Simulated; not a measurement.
The gradient vanishes at this geometry of [Al(Me)2H]+.

```xyz
10

Al     0.1611    -0.2168    -1.2812
C     -0.4487    -1.5758     0.4019
H     -0.1391    -2.5015    -0.0992
H     -1.5099    -1.2979     0.3295
H      0.0617    -1.3324     1.3349
C      0.0660     1.6838    -0.0846
H      0.6378     2.2868    -0.8008
H      0.4995     1.5664     0.9097
H     -1.0304     1.7409    -0.1448
H      1.7022    -0.3535    -0.5652
```
Charge +1, spin multiplicity 4.

Task: Minimum or saddle, according to PBE/def2-TZVP, unrestricted?

Result: Minimum. Modes (cm⁻¹): 81, 109, 130, 256, 276, 406, 407, 487, 539, 540, 548, 959 (the lowest ones). At this level the state lies 67.2 kcal/mol above the end found at multiplicity 2. At this point <S²> = 3.76.
